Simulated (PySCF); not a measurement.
Cartesian coordinates (Å):
```xyz
16

C      2.7968     1.1736    -0.3433
C      3.1964     0.0242     0.2863
S      1.8596    -0.9663     0.7083
C      0.7230     0.1621     0.0368
C     -0.6976    -0.1094     0.0767
C     -1.3426    -1.2048     0.6034
C     -2.7615    -1.1897     0.4935
C     -3.2766    -0.0843    -0.1220
Se    -1.9432     1.0925    -0.6418
C      1.3874     1.2534    -0.4861
H      3.4903     1.9390    -0.6938
H      4.2088    -0.2970     0.5269
H     -0.7955    -2.0262     1.0723
H     -3.3913    -1.9977     0.8710
H     -4.3248     0.1407    -0.3151
H      0.8708     2.0899    -0.9604
```
Charge 0, multiplicity 1.

Question: What electron reorganisation energy (four-point), adiabatic electron affinity (no zero-point term) and total energy does ωB97X-D3(BJ)/def2-TZVP // PBE0-D3(BJ)/def2-SVP in PySCF give?

Answer: 
```yaml
electron reorganisation energy (four-point): 0.367 eV
adiabatic electron affinity (no zero-point term): 0.05 eV
total_energy: -84583.71 eV
```
